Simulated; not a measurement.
Input (PBE0/6-31G*):

Input:
```yaml
crystal:
  periodic: [false, false, false]
  atoms:
    - {symbol: C, position_ang: [-1.04362215, 0.14891845, -0.14969924]}
    - {symbol: S, position_ang: [0.55418527, -0.01630678, 0.03077809]}
    - {symbol: H, position_ang: [-1.39596080, 0.95534934, -0.78706621]}
    - {symbol: H, position_ang: [-1.76903875, -0.49975121, 0.32998966]}
    - {symbol: H, position_ang: [0.55976817, -1.08820041, 0.86282249]}
basis:
  gaussian:
    orbitals: 6-31G*
hamiltonian:
  xc: {name: PBE0}
total_charge: 1
```

Output:

```
WARN dft: RAYON_NUM_THREADS=1 ignored (pool sized by the plan → 1); use --threads N
Functional definition: PBE0
integrals: 0.01 GiB planned
408 factors; integrals over basis functions are off by at most 9.1e-4 eV
mean field: 0.09 GiB planned
mean field evaluation 1: about -11901.3069 eV, gradient 4.5e1 eV
mean field evaluation 2: about -11896.6471 eV, gradient 5.7e1 eV
mean field evaluation 4: about -11906.2929 eV, gradient 2.8e0 eV
mean field evaluation 8: about -11906.3114 eV, gradient 7.6e-2 eV
mean field -11906.31140073 eV, -437.5488735891 hartree, gradient 4.2e-5 eV, S^2 0.000000; 0 other end points of the search recorded, 0 dependent functions left out
reference -11906.31141642 eV, -437.5488741657 hartree; 12, 12 occupied and 28, 28 virtual orbitals, 408 factors
Total energy: -11906.31141642 eV, -437.5488741657 hartree
```
